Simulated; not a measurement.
All-electron atom: Rf III in [Rn] 5f14 7s2. Method: Dirac Kohn-Sham, PBEsol, spin-unpolarised, spherical densities, point nucleus; computed with a radial shooting solver on a logarithmic mesh with Libxc functionals.

Spin-orbit splittings of the eigenvalues, e(l+1/2) - e(l-1/2), with zeta = 2 splitting/(2l+1) and mean radii in bohr:

shell,occ.,splitting (eV),zeta (eV),<r> j=l-1/2,<r> j=l+1/2
2p,6,7207,4805,0.03660,0.04864
3p,6,1713,1142,0.1130,0.1345
3d,10,317.3,126.9,0.1151,0.1211
4p,6,473.4,315.6,0.2575,0.2978
4d,10,81.62,32.65,0.2904,0.3017
4f,14,23.19,6.627,0.2827,0.2880
5p,6,127.1,84.75,0.5387,0.6224
5d,10,18.49,7.395,0.6733,0.7010
5f,14,2.996,0.8559,0.9251,0.9538
6p,6,20.89,13.93,1.254,1.515

Run time: the calculation behind this took 0.19 s of wall time on one thread (processor not recorded).
